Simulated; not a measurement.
The structure below was handed to an optimiser as a first guess. C2H12Si3 (intended: SMILES C[C@H]([SiH3])[SiH2][SiH3]), all coordinates scaled by 0.85.

```xyz
17

C     -0.5868    -1.1663    -0.5634
C     -0.5151    -0.2248     0.3274
Si    -1.9156     0.5214     0.4645
Si     0.6025     0.8443    -0.0594
Si     2.3220     0.0395    -0.0182
H     -0.7949    -0.8103    -1.4135
H     -1.2528    -1.7908    -0.3223
H      0.2354    -1.6266    -0.6179
H     -0.2944    -0.6015     1.1640
H     -1.8319     1.4092     1.3403
H     -2.7953    -0.3031     0.7931
H     -2.2211     1.0419    -0.6302
H      0.3762     1.2940    -1.2034
H      0.5801     1.7830     0.7656
H      2.3725    -0.8778    -0.8655
H      2.5296    -0.4317     1.1205
H      3.1896     0.8995    -0.2816
```
Charge 0, spin multiplicity 1.

Calculation: PBE0/def2-TZVP, restricted as run.

After 13 energy evaluations the energy has fallen by 325.5 kcal/mol and the intended bonds are there. Against the start: No longer counted as bonds: Si3–Si4 (2.59 → 3.10 Å). The end point (C1): minimum.

Final geometry:
```xyz
17

C     -0.7238    -1.3925    -0.6441
C     -0.6528    -0.2421     0.3696
Si    -2.3153     0.6170     0.5494
Si     0.7049     0.9969    -0.0552
Si     2.8450     0.0350    -0.0400
H     -0.9604    -1.0239    -1.6464
H     -1.4959    -2.1187    -0.3744
H      0.2236    -1.9344    -0.7150
H     -0.4085    -0.6388     1.3642
H     -2.2685     1.6483     1.6201
H     -3.3710    -0.3783     0.8896
H     -2.6932     1.2740    -0.7320
H      0.4449     1.5662    -1.4093
H      0.6932     2.1260     0.9189
H      2.9593    -1.0564    -1.0466
H      3.1431    -0.5417     1.3006
H      3.8755     1.0633    -0.3493
```

Another start of this set ends 13.9 kcal/mol lower at this level (C[SiH2]C([SiH3])[SiH3]; C1). Bonds are judged by distance (1.2 times the sum of covalent radii, 1.32 for bridging hydrogen, 1.5 where pieces are held stiffly; atoms across a flat four-ring of two O, N, S or halogen bridges, and doubly bridged s-block atoms, are not joined).
